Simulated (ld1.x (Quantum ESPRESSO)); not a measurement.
## PBE PAW dataset for Sn (Z = 50), scalar-relativistic all-electron reference.

Sn, PAW, made with ld1.x (Quantum ESPRESSO) 7.5 (PBE, scalar-relativistic). Core [Ar] 3d10, reference 4s2 4p6 4d10 5s2 5p0 (charge +2). Waves: 4s (bound): rcut 1.05, rcutus 1.25 bohr; 5s (bound): rcut 1.05, rcutus 1.25 bohr; 4p (bound): rcut 1.15, rcutus 1.20 bohr; 5p (bound, empty): rcut 1.15, rcutus 1.20 bohr; 4d (bound): rcut 1.35, rcutus 1.65 bohr; 4d channel at -2.65 Ry: rcut 1.35, rcutus 1.65 bohr. Local part: all-electron potential smoothed inside 1.05 bohr (lloc = -2). Core correction: Bessel-smoothed model core, default radius (core density twice the valence density). Augmentation charge: BESSEL, radius 1.05 bohr.

Q: Is the overlap operator S = 1 + Σ q|β⟩⟨β| positive definite (Bessel basis up to 400 Ry)?

A: No: its lowest eigenvalue is -0.192, in the p channel, so the generalised eigenproblem breaks down once the basis is large enough.

Q: Tests: 4s2 4p6 4d10 5s2 5p2; 4s2 4p6 4d10 5s2 5p1; 4s2 4p6 4d10 5s1 5p0; 4s2 4p6 4d10 5s2 5p1.5; 4s2 4p6 4d10 5s0 5p0; 4s2 4p6 4d9 5s2 5p2; 4s1 4p6 4d10 5s2 5p2. Which has the largest error in its energy relative to the reference configuration, and how large is it?

A: 4s1 4p6 4d10 5s2 5p2, with -44 meV (all-electron minus pseudo) on +121.36 eV.

The ghost test of this file was not conclusive. Its overlap operator is not positive definite in a basis up to 400 Ry (lowest eigenvalue p -0.19), so the file is unfit for use: the generalised eigenproblem breaks down once the basis is large enough, and its test numbers describe a broken file.

Time and hardware: the run behind this took 1.7 s of wall time on one thread (processor not recorded).
